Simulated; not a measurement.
Values are calculated unless marked as measured or tabulated.
Polarisability of neutral barium, [Xe] 6s2, at imaginary frequency. Code: a radial shooting solver on a logarithmic mesh with Libxc functionals. Model: scalar-relativistic Kohn-Sham, exchange-only LDA, spin-polarised, spherical densities, finite nucleus; Fermi nuclear charge, rms radius 4.8378 fm. Response by self-consistent Sternheimer equations with the Hartree and adiabatic exchange-only LDA kernel, the relativistic mass of each level held fixed and spin-orbit coupling left out.

w (hartree),alpha1(iw) (bohr^3),alpha2(iw) (bohr^5)
0.00266,264.0,9546
0.0143,257.9,9217
0.0360,228.8,7831
0.0697,168.9,5578
0.118,104.3,3504
0.186,59.46,2031
0.280,34.28,1118
0.413,20.74,598.3
0.605,12.97,314.5
0.892,7.972,161.3
1.35,4.582,78.63
2.12,2.389,34.78
3.59,1.096,13.05
6.94,0.3939,3.722
17.5,0.08438,0.6186

Static values: alpha1 = 264.2 bohr^3 (39.15 angstrom^3; uncoupled 521.9), alpha2 = 9559 bohr^5, alpha3 = 314400 bohr^7. C6 = 5102, C8 = 868800, triple-dipole C9 = 973200 atomic units. One-pole (London) frequency 4 C6 / (3 alpha1^2) = 0.097 hartree, against 0.095 for minus the highest occupied eigenvalue. Recommended static value: 272 bohr^3 (Schwerdtfeger and Nagle, 2023 table).

The run behind this took 1.7 s of wall time on one thread (processor not recorded).
